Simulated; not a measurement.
Relaxation of cis-Hf(py)2Cl4 (C₁₀H₁₀Cl₄HfN₂) (charge 0, singlet) with RKS r2SCAN-D4/def2-SVP.

Positions (Å) and forces (eV/Å) at step 11 of 11:

```xyz
27
step=11 energy=-64885.3650 eV
C    -0.732    0.855    1.360    0.000    0.000    0.008
C    -0.660    0.917    2.750   -0.001    0.001    0.003
C    -1.397    0.002    3.504    0.003    0.000   -0.004
C    -2.174   -0.945    2.835   -0.004   -0.001    0.002
C    -2.181   -0.949    1.442    0.012    0.011    0.010
C     1.439   -0.779   -0.625    0.009    0.001    0.000
C     2.827   -0.710   -0.528    0.003   -0.002   -0.001
C     3.516    0.186   -1.347   -0.004    0.001    0.003
C     2.786    0.983   -2.230    0.003    0.000   -0.003
C     1.399    0.864   -2.256    0.011   -0.006    0.012
Cl   -1.366   -0.200   -4.068   -0.001   -0.003   -0.001
Cl   -4.040   -0.274   -1.411   -0.002    0.001   -0.002
Cl   -1.485    2.270   -1.486   -0.001    0.003   -0.001
Cl   -1.247   -2.510   -1.306   -0.002   -0.006   -0.001
Hf   -1.680   -0.147   -1.708    0.003    0.000    0.002
N    -1.472   -0.064    0.713   -0.015   -0.010   -0.013
N     0.733   -0.002   -1.467   -0.014    0.007   -0.014
H    -0.200    1.573    0.730    0.005   -0.001   -0.004
H    -0.042    1.682    3.225    0.001    0.000    0.000
H    -1.370    0.030    4.597    0.000   -0.002    0.000
H    -2.774   -1.680    3.377    0.000    0.001    0.002
H    -2.766   -1.680    0.878    0.001    0.000   -0.006
H     0.861   -1.491   -0.030   -0.003    0.001    0.005
H     3.352   -1.361    0.175    0.001   -0.001    0.000
H     4.607    0.257   -1.302    0.000    0.002    0.000
H     3.278    1.695   -2.897    0.001    0.001    0.000
H     0.788    1.478   -2.923   -0.006    0.001    0.002
```

In the def2 sets Hf takes a core potential; there is no spin–orbit coupling. The restricted singlet is unstable towards broken spin symmetry in Hartree–Fock (as tested in another run); at r2SCAN-D4/def2-SVP this wasn't settled.

The r2SCAN-D4/def2-SVP relaxation behind this (27 atoms in its input) needed 43 s on one NVIDIA H100 GPU, with 2 threads of AMD EPYC 7R13. Command: `dft run in.yaml --threads 2 --pin off --events-out ev --progress --plain --max-ram 22528MiB --backend cuda --devices 0, --max-vram 18GiB`. The host and GPU were shared, so the time is rough. The program was a development build.
